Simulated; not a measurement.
Reactions of C₂H₇GaO (`CC[O][GaH2]`).

Calculated with an electronic-structure code (gas phase, PBE0-D4/def2-TZVP geometries, no zero-point term in ΔE). CBS: MP2 limit from def2 TZ/QZ plus the TZ coupled-cluster correction, frozen cores. This one scheme is used for every species. For Ga outer-core shells are correlated without core-valence functions, which leaves a few kJ/mol of doubt a bond. Scalar relativity is left out up to krypton. Each species was taken in one conformer, which may not be the lowest. Close contacts that the SMILES don't draw, and that count in the energies: Ga···O 2.32 Å in `C[CH](O)[GaH2]`.

Q: Order these by ΔE at CCSD(T)/CBS, lowest first. (Estimate.)
A. `CC[O][GaH2]` + `[SiH3]CS` → `[SiH3]C[S][GaH2]` + `CCO`
B. `CC[O][GaH2]` → `C[CH](O)[GaH2]`
C. `CC[O][GaH2]` + H₂ → `C[O][GaH2]` + CH₄
D. `CC[O][GaH2]` + `F[SiH2]N[SiH3]` → `F[SiH2][N]([SiH3])[GaH2]` + `CCO`

A: C (-59.4 kJ/mol), A (-39.9 kJ/mol), D (-3.2 kJ/mol), B (+91.3 kJ/mol).

Largest T1 diagnostic: 0.015, for `C[O][GaH2]`.

Wall-clock times of runs on species here: PBE0-D4/def2-TZVP vibrational analysis (8 runs), 0.15 s to 2.7 min each. They ran on 2 to 4 threads of AMD EPYC 7R13 or Arm Neoverse V1 (where recorded), plus one NVIDIA H100 GPU for 2 of the runs. Some shared hosts and GPUs; development build.
